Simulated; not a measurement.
One composition, many first guesses: BFCl. Multiplicity 2 throughout.

Method: PBE/def2-TZVP, unrestricted as run.

```json
[
 {"": "A", "start": "bent 90", "first stationary point": "minimum", "final structure": "same bonds, bent, 123°", "point group": "Cs", "ΔE (kcal/mol)": "0.0"},
 {"": "B", "start": "bent 120", "first stationary point": "minimum", "final structure": "same bonds, bent, 123°", "point group": "Cs", "ΔE (kcal/mol)": "0.0"},
 {"": "C", "start": "linear", "first stationary point": "saddle of order 2 (C∞v; linear; against the end: B–Cl 1.96 against 1.75 Å; sorted bond angles differing by up to 57°, perhaps another electronic state)", "final structure": "same bonds, bent, 123°", "point group": "Cs", "ΔE (kcal/mol)": "0.0"},
 {"": "D", "start": "bent 150", "first stationary point": "minimum", "final structure": "same bonds, bent, 123°", "point group": "Cs", "ΔE (kcal/mol)": "0.0"}
]
```

A symmetric start tends to keep its symmetry and may stop on a saddle point; such points were followed down their imaginary modes. ΔE is the electronic energy of the final structure above the lowest one found. Bonds are judged by distance (1.2 times the sum of covalent radii, 1.32 for bridging hydrogen, 1.5 where pieces are held stiffly; atoms across a flat four-ring of two O, N, S or halogen bridges, and doubly bridged s-block atoms, are not joined). These are local relaxations, not a global search.
